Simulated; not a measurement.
```yaml
crystal:
  periodic: [false, false, false]
  atoms:
    - {symbol: B, position_ang: [-0.127613, 0.066562, -0.049866]}
    - {symbol: B, position_ang: [0.346939, -1.462944, -0.902560]}
    - {symbol: B, position_ang: [0.354916, 0.034395, -1.670002]}
    - {symbol: B, position_ang: [-1.031034, -1.358826, 0.057093]}
    - {symbol: B, position_ang: [-1.190276, -0.558971, -1.406920]}
    - {symbol: C, position_ang: [0.087896, 1.166829, 1.012467]}
    - {symbol: C, position_ang: [1.053887, 1.375964, 1.957622]}
    - {symbol: H, position_ang: [-0.704472, 1.939412, 1.000354]}
    - {symbol: H, position_ang: [1.896978, 0.684233, 2.076633]}
    - {symbol: H, position_ang: [1.034225, 2.238425, 2.638268]}
    - {symbol: H, position_ang: [1.117585, -2.408707, -1.047216]}
    - {symbol: H, position_ang: [1.008934, 0.715036, -2.437444]}
    - {symbol: H, position_ang: [-1.664663, -1.972116, 0.895159]}
    - {symbol: H, position_ang: [-2.183302, -0.459281, -2.123599]}
basis:
  gaussian: {orbitals: cc-pVTZ-PP}
total_charge: -2
hamiltonian: {xc: {name: HF}}
output: {forces: true}
```

```sh
$ dft run in.yaml --threads 4 --pin off --events-out ev --progress --plain --max-ram 4787MiB
```

Shortened log:

```
Functional definition: HF
Error: [file] the basis set cc-pVTZ-PP has no functions for B
```

Task: What is wrong with this run?

Result: The basis set is misnamed or doesn't suit the job. The input was rejected before any iteration.

The calculation behind this (14 atoms in its input) lasted 0.05 s of wall time on 4 threads of Arm Neoverse V1. The host was shared with other jobs. The program was a development build.
